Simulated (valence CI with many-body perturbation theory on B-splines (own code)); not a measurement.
Energy levels of Cm89+

Computed by valence CI with perturbative core correlation (CI+MBPT): five valence electrons over a frozen Dirac-Fock core [He], a basis of 9 s, 9 p, 8 d, 6 f, 3 g, 1 h functions for each j, with the one-electron correlation potential Σ1 (screened to all orders), the two-electron term Σ2, the three-electron term Σ3, Breit, model QED; selected single and double excitations, second order for the rest (own B-spline code, finite nucleus).

The last digits are not significant, and no measured levels were compared; by estimate large intervals hold to a few tenths of a per cent, small ones and those within an open d or f shell to about a per cent. Among the levels kept, up to 1400 cm⁻¹ of a level comes from second order outside the variational space, and about a tenth of that is noise between levels of different J, which matters for small intervals.

Levels 1 to 45 of 81, with energies above the lowest level, (2s^2 2p1/2^2 2p3/2) J=3/2. "Leading %" is the weight of the configuration and term that name the level; weights of strongly mixed levels are sums over their largest components and can fall short. In the jj column 3d3/2^4 stands for four electrons in 3d with j = 3/2. Lifetimes count E1, E2, E3, M1 and M2 decay at the calculated energies, and are blank where another channel may lead or the interval is too uncertain; long ones can be off by a factor of two.

| No. | Configuration | Term | J | E (eV) | Leading % | g | Lifetime | Leading jj |
| --- | --- | --- | --- | --- | --- | --- | --- | --- |
| 1 | 2s²2p³ | ²P° | 3/2 | 0 | 50 | 1.277 |  | 2s^2 2p1/2^2 2p3/2 (100 %) |
| 2 | 2s²2p³ | ⁴S° | 3/2 | 4882 | 56 | 1.411 | 1.01 ps | 2s^2 2p1/2 2p3/2^2 (100 %) |
| 3 | 2s²2p³ | ²D° | 5/2 | 4902 | 100 | 1.132 | 5.47 ps | 2s^2 2p1/2 2p3/2^2 (100 %) |
| 4 | 2s²2p³ | ²P° | 1/2 | 4987 | 100 | 0.572 | 1.89 ps | 2s^2 2p1/2 2p3/2^2 (100 %) |
| 5 | 2s2p⁴ | ⁴P | 5/2 | 5419 | 68 | 1.405 | 21.6 fs | 2s 2p1/2^2 2p3/2^2 (100 %) |
| 6 | 2s2p⁴ | ²S | 1/2 | 5575 | 66 | 1.928 | 6.46 fs | 2s 2p1/2^2 2p3/2^2 (100 %) |
| 7 | 2s2p⁴ | ²P | 3/2 | 5577 | 54 | 1.144 | 3.34 fs | 2s 2p1/2^2 2p3/2^2 (100 %) |
| 8 | 2s²2p³ | ²P° | 3/2 | 9890 | 50 | 1.266 | 344 fs | 2s^2 2p3/2^3 (99 %) |
| 9 | 2s2p⁴ | ⁴P | 3/2 | 10349 | 87 | 1.571 | 6.75 fs | 2s 2p1/2 2p3/2^3 (100 %) |
| 10 | 2s2p⁴ | ²D | 5/2 | 10392 | 68 | 1.255 | 6.82 fs | 2s 2p1/2 2p3/2^3 (100 %) |
| 11 | 2s2p⁴ | ²P | 1/2 | 10502 | 66 | 1.306 | 2.80 fs | 2s 2p1/2 2p3/2^3 (100 %) |
| 12 | 2s2p⁴ | ²D | 3/2 | 10504 | 57 | 0.964 | 2.83 fs | 2s 2p1/2 2p3/2^3 (100 %) |
| 13 | 2p⁵ | ²P° | 3/2 | 11096 | 99 | 1.272 | 2.28 fs | 2p1/2^2 2p3/2^3 (99 %) |
| 14 | 2s²2p²3s | ⁴P | 1/2 | 14604 | 45 | 1.968 | 1.10 fs | 2s^2 2p1/2^2 3s (100 %) |
| 15 | 2s²2p²3p | ²P° | 1/2 | 14768 | 48 | 0.627 | 71.9 fs | 2s^2 2p1/2^2 3p1/2 (100 %) |
| 16 | 2s2p⁴ | ⁴P | 1/2 | 15427 | 42 | 1.882 | 3.30 fs | 2s 2p3/2^4 (100 %) |
| 17 | 2p⁵ | ²P° | 1/2 | 16029 | 100 | 0.572 | 1.69 fs | 2p1/2 2p3/2^4 (100 %) |
| 18 | 2s²2p²3p | ²P° | 3/2 | 16224 | 36 | 1.308 | 32.3 fs | 2s^2 2p1/2^2 3p3/2 (100 %) |
| 19 | 2s²2p²3d | ²D | 3/2 | 16345 | 44 | 0.772 | 1.30 fs | 2s^2 2p1/2^2 3d3/2 (100 %) |
| 20 | 2s²2p²3d | ²D | 5/2 | 16688 | 38 | 1.176 | 230 as | 2s^2 2p1/2^2 3d5/2 (100 %) |
| 21 | 2s²2p²3s | ⁴P | 3/2 | 19522 | 88 | 1.630 | 1.83 fs | 2s^2 2p1/2 2p3/2 3s (100 %) |
| 22 | 2s²2p²3s | ²P | 1/2 | 19536 | 67 | 1.271 | 817 as | 2s^2 2p1/2 2p3/2 3s (100 %) |
| 23 | 2s²2p²3s | ²D | 5/2 | 19539 | 66 | 1.272 | 1.63 fs | 2s^2 2p1/2 2p3/2 3s (100 %) |
| 24 | 2s²2p²3s | ²D | 3/2 | 19550 | 64 | 0.915 | 859 as | 2s^2 2p1/2 2p3/2 3s (100 %) |
| 25 | 2s²2p²3p | ⁴P° | 1/2 | 19680 | 50 | 1.714 | 109 fs | 2s^2 2p1/2 2p3/2 3p1/2 (100 %) |
| 26 | 2s²2p²3p | ⁴D° | 3/2 | 19685 | 54 | 1.095 | 94.0 fs | 2s^2 2p1/2 2p3/2 3p1/2 (100 %) |
| 27 | 2s²2p²3p | ²F° | 5/2 | 19695 | 51 | 1.007 | 78.4 fs | 2s^2 2p1/2 2p3/2 3p1/2 (100 %) |
| 28 | 2s²2p²3p | ²P° | 3/2 | 19771 | 43 | 1.271 | 52.4 fs | 2s^2 2p1/2 2p3/2 3p1/2 (99 %) |
| 29 | 2s2p³3s | ⁴P° | 5/2 | 20003 | 49 | 1.547 | 2.17 fs | 2s 2p1/2^2 2p3/2 3s (100 %) |
| 30 | 2s2p³3s | ²P° | 3/2 | 20047 | 36 | 1.377 | 929 as | 2s 2p1/2^2 2p3/2 3s (99 %) |
| 31 | 2s2p³3s | ²P° | 1/2 | 20143 | 44 | 0.815 | 783 as | 2s 2p1/2^2 2p3/2 3s (100 %) |
| 32 | 2s2p³3s | ²P° | 3/2 | 20159 | 40 | 1.351 | 1.55 fs | 2s 2p1/2^2 2p3/2 3s (100 %) |
| 33 | 2s2p³3p | ²D | 5/2 | 20177 | 27 | 1.282 | 598 as | 2s 2p1/2^2 2p3/2 3p1/2 (100 %) |
| 34 | 2s2p³3p | ⁴P | 3/2 | 20180 | 30 | 1.606 | 1.52 fs | 2s 2p1/2^2 2p3/2 3p1/2 (100 %) |
| 35 | 2s2p³3p | ²P | 1/2 | 20305 | 37 | 1.256 | 531 as | 2s 2p1/2^2 2p3/2 3p1/2 (100 %) |
| 36 | 2s2p³3p | ²D | 3/2 | 20306 | 36 | 0.944 | 802 as | 2s 2p1/2^2 2p3/2 3p1/2 (100 %) |
| 37 | 2s²2p²3p | ⁴D° | 5/2 | 21126 | 51 | 1.390 | 31.3 fs | 2s^2 2p1/2 2p3/2 3p3/2 (100 %) |
| 38 | 2s²2p²3p | ²P° | 1/2 | 21131 | 37 | 1.540 | 29.5 fs | 2s^2 2p1/2 2p3/2 3p3/2 (100 %) |
| 39 | 2s²2p²3p | ²D° | 3/2 | 21135 | 53 | 1.071 | 28.3 fs | 2s^2 2p1/2 2p3/2 3p3/2 (100 %) |
| 40 | 2s²2p²3p | ²F° | 7/2 | 21139 | 66 | 1.188 | 28.1 fs | 2s^2 2p1/2 2p3/2 3p3/2 (100 %) |
| 41 | 2s²2p²3p | ⁴S° | 3/2 | 21174 | 35 | 1.414 | 33.3 fs | 2s^2 2p1/2 2p3/2 3p3/2 (100 %) |
| 42 | 2s²2p²3p | ²D° | 5/2 | 21181 | 68 | 1.147 | 29.0 fs | 2s^2 2p1/2 2p3/2 3p3/2 (100 %) |
| 43 | 2s²2p²3p | ²P° | 1/2 | 21217 | 87 | 0.573 | 21.6 fs | 2s^2 2p1/2 2p3/2 3p3/2 (99 %) |
| 44 | 2s²2p²4s | ⁴P | 1/2 | 21252 | 45 | 1.981 | 1.26 fs | 2s^2 2p1/2^2 4s (99 %) |
| 45 | 2s²2p²3d | ⁴F | 5/2 | 21268 | 50 | 0.930 | 1.80 fs | 2s^2 2p1/2 2p3/2 3d3/2 (100 %) |

The ionisation energy to 2s²2p² ³P0 of the next ion comes out as 29136 eV (NIST: 29100 ± 300 eV (theoretical)). All 81 levels together are meant to be complete up to 22120 eV.

Timing: the run behind this took 2.7 min on one thread of AMD EPYC 7R43 (Zen 3). The host was shared, so the time is rough.
